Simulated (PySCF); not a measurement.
## C2H10FGeNSi

C2H10FGeNSi is a small molecule, neutral, singlet. The structure, one conformer, was relaxed in the gas phase by PBE0-D3(BJ)/def2-SVP. No frequency run checks that it is a minimum.

SMILES: [CH3][Ge]([CH3])([F])[NH][SiH3]

Coordinates in Å:
```
Ge1    -0.692   -0.318   -0.102
N2      1.106   -0.624   -0.159
Si3     2.337   -0.165    0.980
C4     -1.090    1.332    0.820
C5     -1.444   -0.526   -1.871
F6     -1.420   -1.597    0.861
H7      1.367   -1.355   -0.816
H8      1.888    1.085    1.663
H9      3.623    0.099    0.262
H10     2.620   -1.193    2.034
H11    -2.177    1.489    0.831
H12    -0.613    2.182    0.310
H13    -0.731    1.293    1.857
H14    -2.542   -0.491   -1.816
H15    -1.093    0.275   -2.537
H16    -1.151   -1.497   -2.297
```

Shieldings: GIAO PBE0/pcSseg-1. Shifts are against computed references at the same level: C TMS (σ 184.4 ppm), H TMS (σ 31.27 ppm), Si TMS (σ 352.0 ppm). Core levels by delta-SCF with SCAN, pcX-2 on the ionised atom and pcseg-1 elsewhere, spin-free X2C (2p3/2 is the spin-free 2p value less a third of a first-order spin-orbit splitting); from the vacuum level, for chosen atoms.

(1) Give the shieldings and core levels atom by atom.

(2) By CAM-B3LYP/def2-SVPD (TDDFT singlets, Tamm-Dancoff triplets, ionisation by delta-SCF), where does absorption start, and what does vertical ionisation take?

Results:

(1) 
```csv
atoms,bonded to,σ (ppm),δ (ppm),core level (eV)
Ge1,2 C + 1 F + 1 N,1211.7,-,-
N2,1 Ge + 1 Si + 1 H,236.5,-,1s 404.06
Si3,1 N + 3 H,407.6,-55.6,2p3/2 106.94
C4,1 Ge + 3 H,186.5,-2.0,1s 290.51
C5,1 Ge + 3 H,183.8,0.6,1s 290.51
F6,1 Ge,342.7,-,1s 690.40
H7,1 N,31.19,0.07,-
H8 H9 H10,1 Si,26.55,4.71,-
H11 H12 H13,1 C,30.74,0.53,-
H14 H15 H16,1 C,30.87,0.40,-
```

Values are those of this one static structure, with the three H of a rotating XH3 group averaged; atoms that internal rotation interchanges would show their mean in an NMR spectrum.

(2) The lowest singlet lies at 6.50 eV (f 0.012), the strongest of the first 6 at 8.13 eV (f 0.135), the lowest triplet at 6.13 eV; vertical ionisation takes 9.69 eV.

Shieldings and excitations lack spin-orbit coupling, which matters at and next to atoms heavier than Zn.

Timing: 3 timed runs behind this (inputs of 16 atoms) needed 58 s to 3.3 min of wall time each, on one thread of Intel Xeon Platinum 8375C. Among them: PBE0/pcSseg-1 NMR shielding, 58 s; TDDFT CAM-B3LYP/def2-SVPD, 3.3 min. The times give a sense of scale, and aren't a controlled comparison. The hosts were shared with other jobs, which can slow a run.
